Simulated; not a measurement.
The numbers below are computed, except where a source is named.
Species: the nobelium ion No2+. Configuration: [Rn] 5f14.

Level of theory: scalar-relativistic Kohn-Sham, PBE, spin-polarised, spherical densities, point nucleus; hard spherical wall at 3 bohr (a radial shooting solver on a logarithmic mesh with Libxc functionals).

Energy parts (eV):
part                       energy
total                  -995696.21
kinetic                1239477.19
electron-nucleus      -2583767.46
Hartree                 364170.62
exchange-correlation    -15576.56

Orbitals (lengths in bohr, moments of r in powers of bohr):
\begin{tabular}{lrrrrr}
orbital & occ. & eigenvalue (eV) & <r^4> & <1/r> & <r> \\ \hline
1s & 2 & -150482.8 & 1.093e-07 & 151.4 & 0.01157 \\
2s & 2 & -29322.34 & 0.00001417 & 35.68 & 0.04856 \\
2p & 6 & -23260.70 & 0.00001473 & 27.63 & 0.04692 \\
3s & 2 & -7639.309 & 0.0004997 & 12.96 & 0.1258 \\
3p & 6 & -5997.755 & 0.0006589 & 10.75 & 0.1329 \\
3d & 10 & -4814.262 & 0.0005179 & 9.832 & 0.1216 \\
4s & 2 & -2060.645 & 0.009611 & 5.674 & 0.2698 \\
4p & 6 & -1527.950 & 0.01431 & 4.813 & 0.2960 \\
4d & 10 & -1076.857 & 0.01752 & 4.337 & 0.3057 \\
4f & 14 & -626.5404 & 0.01739 & 3.996 & 0.2946 \\
5s & 2 & -481.7021 & 0.1535 & 2.635 & 0.5448 \\
5p & 6 & -310.3216 & 0.2675 & 2.215 & 0.6217 \\
5d & 10 & -154.7030 & 0.5160 & 1.861 & 0.7176 \\
5f & 14 & -14.4962 & 2.678 & 1.295 & 1.017 \\
6s & 2 & -73.6985 & 3.678 & 1.101 & 1.205 \\
6p & 6 & -34.8678 & 7.554 & 0.8640 & 1.469 \\
6d & 0 & 0.6675 & 13.29 & 0.7049 & 1.740 \\
7s & 0 & 11.5923 & 19.07 & 0.7172 & 1.886 \\
7p & 0 & 37.9160 & 20.12 & 0.7533 & 1.862 \\
\end{tabular}

The highest occupied level is 5f at -14.496 eV. The density falls to 0.001 e/bohr^3 at r = 2.82 bohr. Summed over all electrons, <r^2> = 47.42 bohr^2, which gives a Langevin (diamagnetic) susceptibility term of -37.6 x 10^-6 cm^3/mol.

The run behind this took 0.41 s of wall time on one thread (processor not recorded).
